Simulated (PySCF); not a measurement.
An unknown is described by computed data only.

Formula: C4H12F4O2Sn.

| Property | Result |
| --- | --- |
| Polarisability | 94.4 au [wB97X-D/def2-SVPD] |
| NMR, other nuclei | isotropic shieldings of nuclei other than C and H, by class: 306 (2 O), 326 (4 F) ppm [GIAO PBE0/pcSseg-1 (def2-TZVP on Sn)] |
| Dipole | 0.00 D by symmetry (numerical residue 0.03 D) [wB97X-D/def2-SVPD] |
| Triplet | lowest triplet excitation (Tamm–Dancoff): 6.88 eV [TDA wB97X-D/def2-SVPD] |
| 13C NMR | chemical shifts (computed TMS as zero) by class: 63.0 (4 C) ppm [GIAO PBE0/pcSseg-1 (def2-TZVP on Sn)] |
| UV, first state | lowest singlet excitation: 7.22 eV (172 nm, f = 0.000) [TDDFT wB97X-D/def2-SVPD] |
| Rotational structure | rotational constants A, B, C: 1.284, 0.619, 0.551 GHz [PBE0-D3(BJ)/def2-SVP] |

Gas-phase values; electronic properties from PySCF, density fitting. Levels stand in brackets. Geometry: PBE0-D3(BJ)/def2-SVP; no solvent, vibrations or thermal averaging. Atoms past krypton carry effective core potentials; spin–orbit coupling is left out. NMR classes are plain means over equivalent atoms (diastereotopic ones count apart unless rotation or inversion swaps them), as if these changed places fast.

**Question.** Give a SMILES that accounts for the data.

**Answer.** 4 carbons fall into 1 class: carbon bonded to O and 3 H (63.0 ppm, 4 C). The other shieldings belong to: 306 ppm, oxygen bonded to 2 C and Sn; 326 ppm, fluorine bonded to Sn. The vanishing dipole is forced by symmetry. The optimised geometry has point group C2h and is an asymmetric top. Structure: trans-Sn(OMe2)2F4, `C[O](C)->[Sn]([F])([F])([F])([F])<-[O](C)C`. The assignments are read from this structure; whether some other isomer fits the data as well wasn't checked.

Wall times with 23 atoms in the input: PBE0/pcSseg-1 Sn:def2-TZVP NMR shielding, 53 s; TDDFT wB97X-D/def2-SVPD, 1.7 min; PBE0-D3(BJ)/def2-SVP geometry optimisation, 4.1 min. They ran on 2 threads of Intel Xeon 6975P-C. Each time covers all that its run computed. The hosts were shared, so the times are rough.
